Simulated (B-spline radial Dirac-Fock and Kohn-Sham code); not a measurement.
**Db³⁺: photoemission with 6950 eV photons**

System: the Db³⁺ ion, [Rn] 5f14 6d2 (predicted ground configuration).

Input of the calculation (task.json; shells as n, l, electrons):

```json
{"items": [{
  "Z": 105,
  "q": 3,
  "cfg": [[1, 0, 2], [2, 0, 2], [2, 1, 6], [3, 0, 2], [3, 1, 6], [3, 2, 10], [4, 0, 2], [4, 1, 6], [4, 2, 10], [4, 3, 14], [5, 0, 2], [5, 1, 6], [5, 2, 10], [5, 3, 14], [6, 0, 2], [6, 1, 6], [6, 2, 2]],
  "A": 268,
  "rrms": 5.9599,
  "do": ["binding", "quiet", "photo"],
  "hv": [29.4, 50.8, 86.9, 99.9, 110.0, 113.0, 367.0, 452.0, 766.0, 793.0, 1320.0, 2220.0, 3470.0, 4390.0, 5810.0, 6950.0, 7410.0, 10900.0, 13200.0, 13600.0, 21800.0, 77400.0, 80400.0, 143000.0]
}]}
```

Launch: `python xray_run.py task.json out`

Level of theory: the independent-particle Dirac-Slater model, thresholds from Dirac-Fock; a radial finite-basis atomic code. The asymmetry parameter β is from the dipole term alone. Kinetic energies are from the vacuum level. Open shells are spread statistically over j, without multiplet splitting.

The last column is dσ/dΩ = σ/(4π) · [1 − (β/2) P₂(cos θ)] at θ = 0° from the beam of unpolarised light.

| subshell | electrons | binding (eV) | kinetic (eV) | σ (kb) | β | dσ/dΩ (kb/sr) |
| --- | --- | --- | --- | --- | --- | --- |
| 3p3/2 | 4 | 6228.8 | 721.2 | 41.1 | 0.84 | 1.90 |
| 3d3/2 | 4 | 5515.4 | 1434.6 | 60.9 | 0.82 | 2.87 |
| 3d5/2 | 6 | 5188.5 | 1761.5 | 79.4 | 1.08 | 2.92 |
| 4s | 2 | 2390.6 | 4559.4 | 3.57 | 1.50 | 0.0710 |
| 4p1/2 | 2 | 2169.4 | 4780.6 | 4.61 | 1.63 | 0.0685 |
| 4p3/2 | 4 | 1668.1 | 5281.9 | 11.9 | 1.58 | 0.200 |
| 4d3/2 | 4 | 1324.9 | 5625.1 | 12.0 | 1.38 | 0.296 |
| 4d5/2 | 6 | 1238.7 | 5711.3 | 15.6 | 1.37 | 0.388 |
| 4f5/2 | 6 | 785.7 | 6164.3 | 5.07 | 1.04 | 0.194 |
| 4f7/2 | 8 | 761.7 | 6188.3 | 6.08 | 0.99 | 0.243 |
| 5s | 2 | 608.3 | 6341.7 | 1.12 | 1.55 | 0.0201 |
| 5p1/2 | 2 | 512.8 | 6437.2 | 1.37 | 1.71 | 0.0160 |
| 5p3/2 | 4 | 379.9 | 6570.1 | 3.19 | 1.65 | 0.0446 |
| 5d3/2 | 4 | 239.5 | 6710.5 | 2.66 | 1.44 | 0.0590 |
| 5d5/2 | 6 | 219.8 | 6730.2 | 3.41 | 1.40 | 0.0819 |
| 5f5/2 | 6 | 58.69 | 6891.3 | 0.771 | 1.04 | 0.0295 |
| 5f7/2 | 8 | 55.45 | 6894.6 | 0.906 | 0.99 | 0.0364 |
| 6s | 2 | 122.1 | 6827.9 | 0.248 | 1.56 | 0.00436 |
| 6p1/2 | 2 | 89.41 | 6860.6 | 0.263 | 1.72 | 0.00293 |
| 6p3/2 | 4 | 65.17 | 6884.8 | 0.528 | 1.66 | 0.00706 |
| 6d3/2 | 0.8 | 32.18 | 6917.8 | 0.0495 | 1.45 | 0.00107 |
| 6d5/2 | 1.2 | 30.98 | 6919.0 | 0.0602 | 1.40 | 0.00144 |

Branching ratios of the spin-orbit partners (statistical value in brackets): 3d 1.30 (1.50), 4p 2.58 (2.00), 4d 1.30 (1.50), 4f 1.20 (1.33), 5p 2.33 (2.00), 5d 1.28 (1.50), 5f 1.18 (1.33), 6p 2.01 (2.00), 6d 1.22 (1.50).

Run: 13 s of CPU time on 1 thread of Neoverse-N1 (shared host), peak memory 0.49 GiB.
